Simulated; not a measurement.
Reactions of C3H6F2O, SMILES `CCC(O)(F)F`.

Program: an electronic-structure code. Geometries: PBE0-D4/def2-TZVP. ΔE: electronic, gas phase. CBS: MP2 limit from def2 TZ/QZ plus the TZ coupled-cluster correction, frozen cores. This one scheme is used for every species, atoms too. DFT in def2-TZVPP. B3LYP here is the variant with VWN-RPA as its local correlation; programs differ in this. Open shells (•) are unrestricted, without spin–orbit coupling. Spin–orbit coupling would lower the free atoms: a little for C, F, O. Bonds to Ga are less sure, by a few kJ/mol each and by 10 to 20 or more in all where they break to atoms, as the def2 sets lack core-valence functions. Scalar relativity is left out up to krypton. Each species was taken in one conformer, which may not be the lowest.

```
                                                          reaction  B3LYP-D4 (eV)  ωB97M-V (eV)
                       `CCC(O)(F)F` + CH₃NH₂ → `CNC(O)(F)F` + `CC`          -0.02         -0.01
                           `CCC(O)(F)F` + H₂O → `OCC(O)(F)F` + CH₄           0.40          0.45
`CCC(O)(F)F` + `[Cl][GaH][Cl]` → `C[CH2][Ga]([Cl])[Cl]` + `OC(F)F`          -0.10          0.01
                            `CCC(O)(F)F` → 3 C• + 2 F• + 6 H• + O•          49.58         49.96
                                       `CCC(O)(F)F` → `CC(O)(F)CF`           0.49          0.54
```

**Question.** Give the CCSD(T)/CBS values in the same order. (Best estimate.)

**Answer.** The calculation gave: 0.03, 0.53, -0.09, 49.79, 0.51 eV.

Largest T1 diagnostic: 0.012, for `OC(F)F`.

Wall-clock times of runs on species here (3 to 12 atoms): PBE0-D4/def2-TZVPP single point (11 runs), 0.2 to 5.5 s each; B97M-V/def2-TZVPP single point (9 runs), 0.55 to 15 s each; PBE0-D4/def2-TZVP relaxation (11 runs), 0.8 to 71 s each; PBE0-D4/def2-TZVP vibrational analysis (9 runs), 0.8 s to 3.9 min each. They ran on 2 to 4 threads of AMD EPYC 9R45 or Arm Neoverse V1 (where recorded). Some hosts were shared, so the times are rough. The program was a development build.
